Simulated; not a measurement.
Reactions of C2H10B2Si, SMILES `BC(C)B[SiH3]`.

Program: an electronic-structure code. Geometries: PBE0-D4/def2-TZVP. ΔE: electronic, gas phase. CCSD(T)/CBS is the MP2 limit (def2-TZVPP, def2-QZVPP) plus CCSD(T) − MP2 in def2-TZVPP, frozen cores. This one scheme is used for every species. Functionals use def2-TZVPP. For Ge outer-core shells are correlated without core-valence functions, which leaves a few kJ/mol of doubt a bond. Scalar relativity is left out up to krypton. Each species was taken in one conformer, which may not be the lowest.

```csv
reaction,CCSD(T)/CBS(def2) (kJ/mol)
`BC(C)B[SiH3]` + `[SiH3]B[SiH3]` → `[SiH3]B([SiH3])[SiH3]` + `BC(B)C`,-16
`BC(C)B[SiH3]` + `B[SiH2][SiH3]` → `[SiH3]B[SiH2][SiH3]` + `BC(B)C`,?
`BC(C)B[SiH3]` + `CSC` → `CSB[SiH3]` + `BC(C)C`,-95
`BC(C)B[SiH3]` + `BS[CH2][GeH3]` → `BSCB[SiH3]` + `B[CH](C)[GeH3]`,-2
`BC(C)B[SiH3]` + `N[SiH](N)O` → `N[SiH](N)O[SiH3]` + `BC(B)C`,?
`BC(C)B[SiH3]` + `NCN` → `NCN[SiH3]` + `BC(B)C`,-60
`BC(C)B[SiH3]` + `N=CO` → `OB[SiH3]` + `BC(C)C=N`,?
`BC(C)B[SiH3]` + `CCl` → `[SiH3]BCl` + `BC(C)C`,-95
`BC(C)B[SiH3]` + `OBF` → `OBB[SiH3]` + `BC(C)F`,273
`BC(C)B[SiH3]` + `N=C(N)O` → `N=C(N)O[SiH3]` + `BC(B)C`,-96
```

Fill in the missing values. (Best estimate.)

Computed: `BC(C)B[SiH3]` + `B[SiH2][SiH3]` → `[SiH3]B[SiH2][SiH3]` + `BC(B)C`: -8.2 kJ/mol; `BC(C)B[SiH3]` + `N[SiH](N)O` → `N[SiH](N)O[SiH3]` + `BC(B)C`: -119.7 kJ/mol; `BC(C)B[SiH3]` + `N=CO` → `OB[SiH3]` + `BC(C)C=N`: -102.7 kJ/mol.

Largest T1 diagnostic: 0.015, for `[SiH3]B[SiH2][SiH3]`.

Wall-clock times of runs on species here (5 to 15 atoms): PBE0-D4/def2-TZVPP single point (26 runs), 0.85 to 6 s each on 2 to 4 threads, plus one NVIDIA H100 GPU for one of the runs; PBE0-D4/def2-TZVP vibrational analysis (18 runs), 16 s to 5.3 min each on 2 to 4 threads. They ran on various AMD EPYC, Arm Neoverse and Intel Xeon processors (where recorded). Some hosts and some GPUs were shared, and the program was a development build.
